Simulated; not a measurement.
Correlation energies from several functionals, in hartree. Species: Mo+ [Kr] 4d5; Sb4+ [Kr] 4d10 5s1; Fr4+ [Hg] 6p3; Ra [Rn] 7s2; Cr17+ [He] 2s2 2p3. Method: non-relativistic Kohn-Sham, LDA (Slater exchange, Perdew-Wang correlation), spin-polarised, spherical densities, point nucleus; computed with a radial shooting solver on a logarithmic mesh with Libxc functionals. Every spin shell is full or empty, so the densities are truly spherical. Functionals are evaluated on that one density, not self-consistently.

| functional | Mo+ | Sb4+ | Fr4+ | Ra | Cr17+ |
|---|---|---|---|---|---|
| PW92 | -3.7975 | -4.6714 | -8.8839 | -9.1831 | -0.69319 |
| VWN5 | -3.8152 | -4.6921 | -8.9199 | -9.2191 | -0.69630 |
| Wigner | -2.0750 | -2.5234 | -4.4542 | -4.7338 | -0.29560 |
| PBE | -2.0720 | -2.5906 | -5.2235 | -5.4260 | -0.22084 |
| PBEsol | -2.3570 | -2.9284 | -5.8440 | -6.0712 | -0.27222 |
| LYP | -1.9985 | -2.4526 | -4.5721 | -4.7569 | -0.27102 |
| OP (B88) | -1.9310 | -2.3928 | -4.4856 | -4.6612 | -0.27727 |
| revTPSS | -2.0977 | -2.6180 | -5.2591 | -5.4724 | -0.23156 |
| SCAN | -2.0721 | -2.5751 | -5.2536 | -5.4710 | -0.22845 |
| Tao-Mo | -1.9904 | -2.5051 | -5.1114 | -5.3074 | -0.19457 |

Run times: 5 timed runs behind this took 0.13 to 0.42 s of wall time each (median 0.29 s), on one thread (processor not recorded).
